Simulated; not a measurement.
Program: an electronic-structure code.

The input (input.yaml):

```yaml
crystal:
  lattice:
    - [0.0, 5.43, 5.43]
    - [5.43, 0.0, 5.43]
    - [5.43, 5.43, 0.0]
  atoms:
    - { symbol: Si, position: [0.00712616, -0.00803911, 0.00077176] }
    - { symbol: Si, position: [0.11152697, 0.12774929, 0.13302206] }
    - { symbol: Si, position: [-0.01381823, 0.00497803, 0.5048786] }
    - { symbol: Si, position: [0.11096235, 0.12847696, 0.62846571] }
    - { symbol: Si, position: [0.00694003, 0.5000714, 7.45e-06] }
    - { symbol: Si, position: [0.16245896, 0.61229759, 0.11232301] }
    - { symbol: Si, position: [0.00712306, 0.50077711, 0.49201674] }
    - { symbol: Si, position: [0.1115569, 0.63312215, 0.62767842] }
    - { symbol: Si, position: [0.4860433, 0.00573659, 0.00209952] }
    - { symbol: Si, position: [0.61910993, 0.11963436, 0.13097251] }
    - { symbol: Si, position: [0.48541351, 0.00652782, 0.50655325] }
    - { symbol: Si, position: [0.61275336, 0.12934572, 0.62926709] }
    - { symbol: Si, position: [0.53408198, 0.48802055, -0.01184421] }
    - { symbol: Si, position: [0.61858032, 0.63006069, 0.12999298] }
    - { symbol: Si, position: [0.48607877, 0.50217783, 0.50569249] }
    - { symbol: Si, position: [0.61907524, 0.63095327, 0.61977529] }
    - { symbol: Cu, position: [0.7915578, 0.73538777, 0.23563932] }
total_charge: 1
basis:
  ecutwfc: 420.0
kpoints:
  mp_grid: { grid: [2, 2, 2] }
hamiltonian:
  xc: pbe
  pseudopotentials: { kind: paw, paw: { folder: soft_1 } }
scf:
  occupations: { method: gaussian, width: 0.05 }
  lower_state_search: "off"
  max_iter: 2
neb:
  images: 2
  f_tol: 0.05
  max_iterations: 8
  order_check: false
  final_atoms:
    - { symbol: Si, position: [0.00075506, 0.00511562, 0.00629386] }
    - { symbol: Si, position: [0.12694142, 0.13625008, 0.12100957] }
    - { symbol: Si, position: [-0.013624, 0.00612204, 0.51077072] }
    - { symbol: Si, position: [0.11518712, 0.12993597, 0.63208754] }
    - { symbol: Si, position: [0.00756087, 0.50750093, 0.01384139] }
    - { symbol: Si, position: [0.13256017, 0.63259319, 0.1348692] }
    - { symbol: Si, position: [0.00248401, 0.50253605, 0.50884639] }
    - { symbol: Si, position: [0.12325656, 0.62342638, 0.639767] }
    - { symbol: Si, position: [0.51078354, 0.01079018, -0.02361752] }
    - { symbol: Si, position: [0.62829978, 0.12834267, 0.11566231] }
    - { symbol: Si, position: [0.4889821, -0.01092801, 0.49273406] }
    - { symbol: Si, position: [0.61853803, 0.1187845, 0.6051353] }
    - { symbol: Si, position: [0.50511052, 0.50080031, 0.0062527] }
    - { symbol: Si, position: [0.63625872, 0.62707195, 0.12091392] }
    - { symbol: Si, position: [0.50604067, 0.4866114, 0.51060573] }
    - { symbol: Si, position: [0.62987376, 0.61529092, 0.63203587] }
    - { symbol: Cu, position: [0.35157914, 0.85184105, 0.34291487] }
```

Launched with:

```bash
$ dft run input.yaml --threads 1 --pin off --max-ram 3072MiB --backend cpu --events-out ev --progress --plain --runs-dir out
```

Question: What happens when this is run?

Answer: The run did not converge.

```
[...]
Error: did not converge after 2 iterations: dr2 = 4.10e0 (threshold 1.00e-7), under the density mixer `msr1`, which `scf.mixing.algorithm: auto` chose by the deck's other keys (type `scf.mixing.algorithm: msr1` to keep it); raise `scf.max_iter`, which need not help a stalled SCF, or adjust the mixing (`scf.mixing`) or, under a smearing, its width (`scf.occupations.width`, in either direction: another width is another result); this run sums exchange and correlation on more points than the dense …
```

Time and hardware: the run behind this (17 atoms in its input, 2 SCF iterations) lasted 4.6 s of wall time on one thread of Arm Neoverse V1, with a peak memory of 0.52 GiB. The host was shared with other jobs. The program was a development build.
